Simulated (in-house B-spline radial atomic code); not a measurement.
Rf8+: [Rn] 5f9 7g1 (an excited or competing configuration)

Level of theory: Dirac-Hartree-Fock, average of configuration, Fermi nucleus of rms radius 5.95324 fm; calculated with a B-spline radial code for spherical atoms.

Screening seen three ways: the hydrogenic charge with the same mean radius, Z_r = [3n² - l(l+1)]/(2<r>), the one with the same energy, Z_e = n√(-2ε), and Slater's rules. Values are occupation-weighted means over j. An effective charge above Z reflects the relativistic contraction of the inner shells.

| shell | electrons | ε (eV) | <r> (bohr) | Z_r | Z_e | Slater |
| --- | --- | --- | --- | --- | --- | --- |
| 1s | 2 | -158220 | 0.01124 | 133.40 | 107.84 | 103.70 |
| 2s | 2 | -31379 | 0.04624 | 129.76 | 96.05 | 99.85 |
| 2p | 6 | -25588 | 0.04467 | 111.94 | 86.73 | 99.85 |
| 3s | 2 | -8433 | 0.1213 | 111.28 | 74.69 | 92.75 |
| 3p | 6 | -6824.4 | 0.1273 | 98.21 | 67.19 | 92.75 |
| 3d | 10 | -5355.2 | 0.1188 | 88.37 | 59.52 | 82.85 |
| 4s | 2 | -2460.8 | 0.2611 | 91.93 | 53.79 | 76.25 |
| 4p | 6 | -1922.8 | 0.2836 | 81.11 | 47.55 | 76.25 |
| 4d | 10 | -1373.6 | 0.2961 | 70.93 | 40.19 | 64.85 |
| 4f | 14 | -881.6 | 0.2849 | 63.18 | 32.20 | 53.45 |
| 5s | 2 | -715.43 | 0.5272 | 71.14 | 36.26 | 46.35 |
| 5p | 6 | -534.61 | 0.5917 | 61.69 | 31.34 | 46.35 |
| 5d | 10 | -338.11 | 0.6788 | 50.82 | 24.93 | 32.85 |
| 6s | 2 | -221.58 | 1.078 | 50.09 | 24.21 | 18.60 |
| 5f | 9 | -167.46 | 0.8307 | 37.92 | 17.54 | 23.20 |
| 6p | 6 | -165.27 | 1.255 | 42.24 | 20.91 | 18.60 |
| 7g | 1 | -24.538 | 6.126 | 10.36 | 9.40 | - |

The least bound orbital is 7g7/2 at -24.53 eV, while the most diffuse is 7g9/2 (<r> = 6.127 bohr against 6.125 bohr): energy order and size order differ. The part-filled 5f shell lies below the filled 6p shell in orbital energy.

Spin-orbit splittings of the orbital energies (j = l + 1/2 above j = l - 1/2 when positive): 2p 7197 eV, 3p 1724 eV, 3d 318.2 eV, 4p 481.8 eV, 4d 83.8 eV, 4f 23.51 eV, 5p 129.6 eV, 5d 19.82 eV, 5f 3.649 eV, 6p 30.35 eV, 7g -0.01278 eV.

For the 1s electron the small component carries 17.1 % of the norm, the zero-frequency Breit interaction raises the level by 794.2 eV, self-energy by 590.1 eV, and vacuum polarisation lowers it by 179.7 eV.

The calculation behind this took 2.3 s of wall time on one thread (processor not recorded).
